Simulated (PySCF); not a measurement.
Y (SMILES [Y]), doublet (core potentials on Y).

Here is a job for PySCF.
```python
from pyscf import gto, scf, dft
import numpy

mol = gto.M(
    atom='''
Y     0.000000    0.000000    0.000000
''',
    basis='def2-tzvpd',
    ecp={'Y': 'def2-tzvpd'},
    charge=0,
    spin=1,
    verbose=4,
)
print('smallest overlap eigenvalue', numpy.linalg.eigvalsh(mol.intor('int1e_ovlp'))[0])

mf = dft.UKS(mol)
mf.xc = 'lda,vwn'
mf = mf.density_fit(auxbasis='def2-universal-jkfit')
mf.kernel()
```

Problem. Estimate the total energy that DF-SVWN5/def2-TZVPD (PySCF) returns for this input.

Solution. -38.0999 Eh

This value belongs to the state on which the SCF converged, which isn't shown to be the lowest.
